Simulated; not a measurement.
The numbers below are computed, except where a source is named.
Question: Isoelectronic series with 70 electrons, all held in the configuration [Xe] 4f14 5d2, which need not be the ground one along the series. Level of theory: scalar-relativistic Kohn-Sham, PBEsol, spin-polarised, spherical densities, point nucleus; open shells are filled with parallel spins first (spin-orbit coupling, left out, can overturn this in heavy ions) (a radial shooting solver on a logarithmic mesh with Libxc functionals). Total energies (hartree) and mean radii <r> (bohr) (* marks an orbital that is empty in some or all of the ions):

ion    E (hartree)  5d down*   5d up  5p down   5p up
Db35+  -38946.4958    0.5796  0.5797   0.5403  0.5407
Bh37+  -40908.5591    0.5587  0.5588   0.5218  0.5223
Mt39+  -42946.2105    0.5393  0.5395   0.5046  0.5050
Mc45+  -49565.4596    0.4887  0.4888   0.4588  0.4591
Ts47+  -51963.7748    0.4739  0.4740   0.4452  0.4455

Estimate the row of Rg41+.

Answer: E (hartree) -45064.2600; 5d down* 0.5213; 5d up 0.5214; 5p down 0.4884; 5p up 0.4887.

Time and hardware: 6 timed runs behind this took 0.39 to 0.4 s of wall time each (median 0.39 s), on one thread (processor not recorded).
